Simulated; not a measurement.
Reactions of `C=C[Si](N)(O)O`.

Computed with an electronic-structure code on PBE0-D4/def2-TZVP structures; ΔE is electronic, products minus reactants. CBS: MP2 limit from def2 TZ/QZ plus the TZ coupled-cluster correction, frozen cores. This one scheme is used for every species. Functionals use def2-TZVPP. Elements past krypton have def2 core potentials. For Nb outer-core shells are correlated without core-valence functions, which leaves a few kJ/mol of doubt a bond. Each species was taken in one conformer, which may not be the lowest.

```tsv
reaction	CCSD(T)/CBS(def2) (eV)
`C=C[Si](N)(O)O` + `C=N[SiH2]N` → `N[SiH2][Si](N)(O)O` + `C=CN=C`	1.01
`C=C[Si](N)(O)O` + `OB(O)O` → `C=COB(O)O` + `N[SiH](O)O`	?
`C=C[Si](N)(O)O` + `C=C(N)O` → `C=COC(=C)N` + `N[SiH](O)O`	0.78
`C=C[Si](N)(O)O` + `[CH3][Al]([SH])[Cl]` → `C=C[Si](N)(O)Cl` + `[CH3][Al]([OH])[SH]`	0.35
`C=C[Si](N)(O)O` + `[O]=[Nb]([OH])([OH])[F]` → `C=C[Si](O)(O)F` + `[NH2][Nb](=[O])([OH])[OH]`	0.09
```

Question: Fill in the missing values. (An estimate is asked.)

Answer: the program gave: `C=C[Si](N)(O)O` + `OB(O)O` → `C=COB(O)O` + `N[SiH](O)O`: +0.77 eV.

Largest T1 diagnostic: 0.022, for `[O]=[Nb]([OH])([OH])[F]`.

Wall-clock times of runs on species here: PBE0-D4/def2-TZVP vibrational analysis (9 runs), 53 s to 3 min each. They ran on 2 to 4 threads of various AMD EPYC, Arm Neoverse and Intel Xeon processors (where recorded). Some shared hosts; development build.
